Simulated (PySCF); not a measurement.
# Ti(CH2Ph)2Cl2: computed shieldings and shifts

Ti(CH2Ph)2Cl2, C14H14Cl2Ti, point group C1.

Geometry:
```json
{"atom": "Ti1", "x (Å)": "0.101", "y (Å)": "-0.033", "z (Å)": "-0.029"}
{"atom": "C2", "x (Å)": "0.308", "y (Å)": "0.168", "z (Å)": "2.005"}
{"atom": "C3", "x (Å)": "-1.110", "y (Å)": "0.122", "z (Å)": "2.441"}
{"atom": "C4", "x (Å)": "-1.868", "y (Å)": "1.302", "z (Å)": "2.560"}
{"atom": "C5", "x (Å)": "-3.198", "y (Å)": "1.263", "z (Å)": "2.961"}
{"atom": "C6", "x (Å)": "-3.812", "y (Å)": "0.042", "z (Å)": "3.242"}
{"atom": "C7", "x (Å)": "-3.081", "y (Å)": "-1.139", "z (Å)": "3.115"}
{"atom": "C8", "x (Å)": "-1.749", "y (Å)": "-1.101", "z (Å)": "2.716"}
{"atom": "H9", "x (Å)": "0.809", "y (Å)": "1.124", "z (Å)": "2.217"}
{"atom": "H10", "x (Å)": "0.914", "y (Å)": "-0.677", "z (Å)": "2.365"}
{"atom": "H11", "x (Å)": "-1.397", "y (Å)": "2.262", "z (Å)": "2.332"}
{"atom": "H12", "x (Å)": "-3.762", "y (Å)": "2.194", "z (Å)": "3.054"}
{"atom": "H13", "x (Å)": "-4.858", "y (Å)": "0.011", "z (Å)": "3.556"}
{"atom": "H14", "x (Å)": "-3.553", "y (Å)": "-2.101", "z (Å)": "3.330"}
{"atom": "H15", "x (Å)": "-1.186", "y (Å)": "-2.032", "z (Å)": "2.612"}
{"atom": "C16", "x (Å)": "2.127", "y (Å)": "0.168", "z (Å)": "-0.291"}
{"atom": "C17", "x (Å)": "2.079", "y (Å)": "0.015", "z (Å)": "-1.764"}
{"atom": "C18", "x (Å)": "2.135", "y (Å)": "-1.258", "z (Å)": "-2.366"}
{"atom": "C19", "x (Å)": "2.031", "y (Å)": "-1.404", "z (Å)": "-3.744"}
{"atom": "C20", "x (Å)": "1.862", "y (Å)": "-0.284", "z (Å)": "-4.558"}
{"atom": "C21", "x (Å)": "1.797", "y (Å)": "0.985", "z (Å)": "-3.981"}
{"atom": "C22", "x (Å)": "1.899", "y (Å)": "1.133", "z (Å)": "-2.603"}
{"atom": "H23", "x (Å)": "2.655", "y (Å)": "-0.638", "z (Å)": "0.237"}
{"atom": "H24", "x (Å)": "2.452", "y (Å)": "1.159", "z (Å)": "0.056"}
{"atom": "H25", "x (Å)": "2.257", "y (Å)": "-2.140", "z (Å)": "-1.733"}
{"atom": "H26", "x (Å)": "2.081", "y (Å)": "-2.401", "z (Å)": "-4.187"}
{"atom": "H27", "x (Å)": "1.776", "y (Å)": "-0.400", "z (Å)": "-5.641"}
{"atom": "H28", "x (Å)": "1.662", "y (Å)": "1.867", "z (Å)": "-4.610"}
{"atom": "H29", "x (Å)": "1.834", "y (Å)": "2.128", "z (Å)": "-2.157"}
{"atom": "Cl30", "x (Å)": "-0.894", "y (Å)": "1.800", "z (Å)": "-0.776"}
{"atom": "Cl31", "x (Å)": "-0.475", "y (Å)": "-2.147", "z (Å)": "-0.366"}
```

GIAO calculations in PySCF on the PBE0-D3(BJ)/def2-SVP structure: isolated species, non-relativistic, equivalent atoms averaged; basis pcSseg-1 (pcSseg-2 on Ti).

Question: Give the isotropic shieldings (ppm) with PBE0.

Answer: 
```
             atoms                           environment   PBE0
               Ti1                Ti bonded to 2 C, 2 Cl  -1881
         Cl30/Cl31                 chlorine bonded to Ti    234
     C4/C8/C18/C22               carbon bonded to 2 C, H   38.6
     C5/C7/C19/C21               carbon bonded to 2 C, H   50.1
            C3/C17                  carbon bonded to 3 C   50.6
            C6/C20               carbon bonded to 2 C, H   51.3
            C2/C16           carbon bonded to C, Ti, 2 H   71.8
   H11/H15/H25/H29    hydrogen on a carbon bonded to 2 C  23.40
   H12/H14/H26/H28    hydrogen on a carbon bonded to 2 C  23.74
           H13/H27    hydrogen on a carbon bonded to 2 C  23.98
    H9/H10/H23/H24  hydrogen on a carbon bonded to C, Ti  27.01
HOMO–LUMO gap (eV)                                     –   3.97
```

Question: And the chemical shifts, against references computed in the same way?

Answer: 
```
          atoms  nucleus, reference   PBE0
            Ti1         ⁴⁹Ti, TiCl4    941
      Cl30/Cl31           ³⁵Cl, HCl    709
  C4/C8/C18/C22            ¹³C, TMS  145.9
  C5/C7/C19/C21            ¹³C, TMS  134.3
         C3/C17            ¹³C, TMS  133.8
         C6/C20            ¹³C, TMS  133.1
         C2/C16            ¹³C, TMS  112.6
H11/H15/H25/H29             ¹H, TMS   7.87
H12/H14/H26/H28             ¹H, TMS   7.53
        H13/H27             ¹H, TMS   7.29
 H9/H10/H23/H24             ¹H, TMS   4.25
```

Run time: a run of the PBE0/pcSseg-1 Ti:pcSseg-2 NMR shielding calculation behind this (31 atoms in its input) needed 4.1 min (wall time) on 2 threads of AMD EPYC 7R43, with a peak memory of 4.4 GiB. The host was shared with other jobs.
